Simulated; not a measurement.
Results of a calculation; reference values are marked as such.
Problem. Rf III, configuration [Rn] 5f14 6d1 7p1 (not the ground configuration). Level of theory: Dirac Kohn-Sham, BLYP, spin-unpolarised, spherical densities, finite nucleus; open shells fill j = l - 1/2 first; Fermi nuclear charge, rms radius 5.95 fm (estimated from 0.836 A^(1/3) + 0.57 fm) (a radial shooting solver on a logarithmic mesh with Libxc functionals).

Spin-orbit splittings of the eigenvalues, e(l+1/2) - e(l-1/2), with zeta = 2 splitting/(2l+1) and mean radii in bohr:

shell  occ.  splitting (eV)  zeta (eV)  <r> j=l-1/2  <r> j=l+1/2
2p        6            7193       4795      0.03662      0.04863
3p        6            1709       1140       0.1130       0.1344
3d       10           317.6      127.0       0.1150       0.1211
4p        6           472.1      314.7       0.2575       0.2977
4d       10           81.68      32.67       0.2904       0.3016
4f       14           23.21      6.631       0.2826       0.2879
5p        6           126.7      84.44       0.5389       0.6222
5d       10           18.49      7.397       0.6730       0.7007
5f       14           2.992     0.8549       0.9267       0.9559
6p        6           20.62      13.75        1.257        1.523
6d        1               ?          ?        2.202        2.333
7p        1           2.506      1.671        3.379        3.950

Estimate the 6d splitting.

Solution. 1.280 eV (zeta = 0.5120 eV).

Timing: the run behind this took 0.24 s of wall time on one thread (processor not recorded).
